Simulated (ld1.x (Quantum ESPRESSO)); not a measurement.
## Pseudopotential generation for dysprosium: TM, PBEsol, scalar-relativistic.

dysprosium, norm-conserving Troullier–Martins (Kleinman–Bylander form), made with ld1.x (Quantum ESPRESSO) 7.5 (PBEsol, scalar-relativistic). Core [Kr] 4d10, reference 4f10 5s2 5p6 5d0 6s2 6p0. Waves: 5s (bound): rc 1.30 bohr; 5p (bound): rc 2.05 bohr; 5d (bound, empty): rc 2.15 bohr; 4f (bound): rc 1.40 bohr. Local part: all-electron potential smoothed inside 1.30 bohr (lloc = -1). Core correction: a·sin(br)/r model core inside 1.20 bohr.

Occupied shells without a wave of their own: 6s. They enter only through the test configuration that unscreens the potential, and ld1.x also counts them in the model core charge.

All-electron outer shells of the reference configuration (PBEsol, scalar-relativistic, ld1.x):

```json
{"shell": "4p", "level (eV)": "-291.28", "outermost node (bohr)": "0.28", "outermost maximum (bohr)": "0.51"}
{"shell": "4d", "level (eV)": "-152.89", "outermost node (bohr)": "0.26", "outermost maximum (bohr)": "0.53"}
{"shell": "5s", "level (eV)": "-48.96", "outermost node (bohr)": "0.63", "outermost maximum (bohr)": "1.16"}
{"shell": "5p", "level (eV)": "-25.38", "outermost node (bohr)": "0.67", "outermost maximum (bohr)": "1.33"}
{"shell": "6s", "level (eV)": "-3.76", "outermost node (bohr)": "1.57", "outermost maximum (bohr)": "3.48"}
{"shell": "4f", "level (eV)": "-3.15", "outermost node (bohr)": "–", "outermost maximum (bohr)": "0.54"}
{"shell": "5d", "level (eV)": "-1.19", "outermost node (bohr)": "0.76", "outermost maximum (bohr)": "2.11"}
{"shell": "6p", "level (eV)": "-1.14", "outermost node (bohr)": "1.93", "outermost maximum (bohr)": "4.76"}
```

Question: Does this generation succeed?

Answer: No. ld1.x (Quantum ESPRESSO) 7.5 stopped with "run_pseudo: Errors in PS-KS equation": the pseudo-atom solver did not find the valence states with the expected number of nodes, which is the usual sign of a ghost state. Before that it printed "Warning: n=2, l=0 expected 1 nodes, found 2".

The run behind this lasted 1.1 s of wall time on one thread (processor not recorded).
